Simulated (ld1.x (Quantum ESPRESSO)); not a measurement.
## Configuration tests for hafnium (PAW)

- Element: hafnium
- Generator: ld1.x (Quantum ESPRESSO) 7.5
- Type: PAW
- Functional: LDA (PZ)
- Relativity: scalar-relativistic
- Frozen core: [Kr] 4d10 4f14 5s2
- Valence charge: 10
- Reference configuration: 5p6 5d2 6s2 6p0
- Partial waves: 6s (bound): rcut 2.40, rcutus 3.00 bohr; 6s channel at 0.25 Ry: rcut 2.40, rcutus 3.00 bohr; 5p (bound): rcut 1.75, rcutus 1.95 bohr; 6p (bound, empty): rcut 1.75, rcutus 1.95 bohr; 5d (bound): rcut 2.80, rcutus 3.05 bohr; 5d channel at 4.3 Ry: rcut 2.80, rcutus 3.05 bohr; 5f channel at -0.1 Ry: rcut 2.90, rcutus 3.35 bohr; 5f channel at 1.55 Ry: rcut 2.90, rcutus 3.35 bohr
- Local potential: all-electron potential smoothed inside 2.85 bohr (lloc = -1)
- Core correction: Bessel-smoothed model core inside 1.40 bohr
- Augmentation charge: BESSEL, radius 1.25 bohr

Energies are relative to the spin-unpolarised reference configuration 5p6 5d2 6s2 6p0; without spin polarisation the order of configurations can differ from experiment. Not all tests gave a result: test run stopped at test 4 of 9 (negative rho).

| valence configuration | charge | ΔE all-electron (eV) | error AE − PS (meV) |
| --- | --- | --- | --- |
| 5p6 5d2 6s1 6p0 | +1 | 8.198 | +1.2 |
| 5p6 5d2 6s0 6p0 | +2 | 22.701 | -0.7 |
| 5p6 5d1 6s0 6p0 | +3 | 44.802 | -94 |

The calculation behind this took 4.8 s (wall time) on one thread (processor not recorded).
